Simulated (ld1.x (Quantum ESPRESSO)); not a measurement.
## PW91 RRKJ dataset for copper, scalar-relativistic all-electron reference.

- Element: copper (Cu)
- Generator: ld1.x (Quantum ESPRESSO) 7.5
- Type: norm-conserving RRKJ (Kleinman–Bylander form)
- Functional: PW91
- Relativity: scalar-relativistic
- Frozen core: [Ar]
- Valence charge: 11
- Reference configuration: 3d10 4s1 4p0
- Partial waves: 4s (bound): rc 1.70 bohr; 4p (bound, empty): rc 3.70 bohr; 3d (bound): rc 1.05 bohr
- Local potential: the d channel
- Core correction: none

All-electron outer shells of the reference configuration (PW91, scalar-relativistic, ld1.x):

| shell | level (eV) | outermost node (bohr) | outermost maximum (bohr) |
| --- | --- | --- | --- |
| 3s | -114.70 | 0.29 | 0.61 |
| 3p | -72.19 | 0.26 | 0.62 |
| 3d | -5.11 | – | 0.60 |
| 4s | -4.66 | 0.89 | 2.27 |
| 4p | -0.75 | 0.97 | 3.65 |

Task: Is a potential produced?

Result: No. ld1.x (Quantum ESPRESSO) 7.5 stopped with "compute_chi: n is too large": the Bessel-function wave could not be built (negative determinant in compute_phi), and the routine for χ then failed on it.

Run time: the calculation behind this lasted 0.58 s of wall time on one thread (processor not recorded).
